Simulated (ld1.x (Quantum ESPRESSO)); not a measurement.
# PBEsol TM dataset for plutonium (Pu), scalar-relativistic all-electron reference.

- Element: plutonium (Pu)
- Generator: ld1.x (Quantum ESPRESSO) 7.5
- Type: norm-conserving Troullier–Martins (Kleinman–Bylander form)
- Functional: PBEsol
- Relativity: scalar-relativistic
- Frozen core: [Xe] 4f14 5d10
- Valence charge: 16
- Reference configuration: 5f6 6s2 6p6 6d0 7s1 7p1
- Partial waves: 6s (bound): rc 2.40 bohr; 6p (bound): rc 2.75 bohr; 6d (bound, empty): rc 3.70 bohr; 5f (bound): rc 1.15 bohr
- Local potential: all-electron potential smoothed inside 1.35 bohr (lloc = -1)
- Core correction: a·sin(br)/r model core inside 0.95 bohr

Occupied shells without a wave of their own: 7p, 7s. They enter only through the test configuration that unscreens the potential, and ld1.x also counts them in the model core charge.

All-electron outer shells of the reference configuration (PBEsol, scalar-relativistic, ld1.x):

| shell | level (eV) | outermost node (bohr) | outermost maximum (bohr) |
| --- | --- | --- | --- |
| 5p | -224.41 | 0.39 | 0.67 |
| 5d | -107.43 | 0.41 | 0.76 |
| 6s | -50.65 | 0.75 | 1.29 |
| 6p | -23.98 | 0.85 | 1.56 |
| 7s | -4.82 | 1.69 | 3.38 |
| 5f | -3.51 | 0.42 | 0.99 |
| 6d | -2.47 | 1.03 | 2.38 |
| 7p | -1.68 | 2.17 | 5.05 |

Does the generator finish with these settings?

No. ld1.x (Quantum ESPRESSO) 7.5 stopped with "run_pseudo: Errors in PS-KS equation": the pseudo-atom solver did not find the valence states with the expected number of nodes, which is the usual sign of a ghost state. Before that it printed "Warning: n=2, l=0 expected 1 nodes, found 2".

Time and hardware: the calculation behind this lasted 0.7 s of wall time on one thread (processor not recorded).
